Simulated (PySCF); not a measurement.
# C₆ coefficients of unlike pairs at PBE

Calculated with PySCF 2.14 from the dipole response of each species, C₆(A,B) = (3/π) ∫ α_A(iu) α_B(iu) du, in atomic units, from isotropic polarisabilities. For ions this is the dispersion term alone; charge-induced terms of lower order in 1/R come first.

```
species      configuration                                                                                 basis     relativity  α (bohr³)  C₆ (like pair)
     Ru  [Kr] 4d7 5s1 (5F)                                                       aug-cc-pwCVTZ-DK (11s10p8d4f3g)  spin-free X2C      58.39           538.5
     B⁺      [He] 2s2 (1S)      aug-cc-pVQZ with one added diffuse shell each of s, p, d, f, g type (7s6p5d4f3g)           none      10.65           28.88
    Fr⁺          [Rn] (1S)  aug-cc-pwCVTZ-X2C with one added diffuse shell each of s, p, d, f type (13s12p10d6f)  spin-free X2C      20.52           209.5
     Xe          [Xe] (1S)                                                          aug-cc-pVQZ-DK3 (9s8p6d3f2g)  spin-free X2C      28.92           306.9
```

(1) Estimate C₆ for Xe with Fr⁺.

No spin-orbit coupling is included.

The other pairs:

| pair | C₆ |
| --- | --- |
| Xe, B⁺ | 92.40 |
| Fr⁺, B⁺ | 73.63 |
| B⁺, Ru | 122.7 |
| Fr⁺, Ru | 307.1 |
| Xe, Ru | 387.6 |

Results:

(1) The integral gives 251.1. The combination rule 2 C_A C_B / (C_A α_B/α_A + C_B α_A/α_B) gives 250.6 and the geometric mean 253.5.

Cost: 4 timed runs behind this needed 1.1 to 29 s of wall time each, on 1 to 2 threads of Arm Neoverse V1 or Arm Neoverse V2. The hosts were shared with other jobs. Work shared with other runs, such as the integrals, isn't counted.
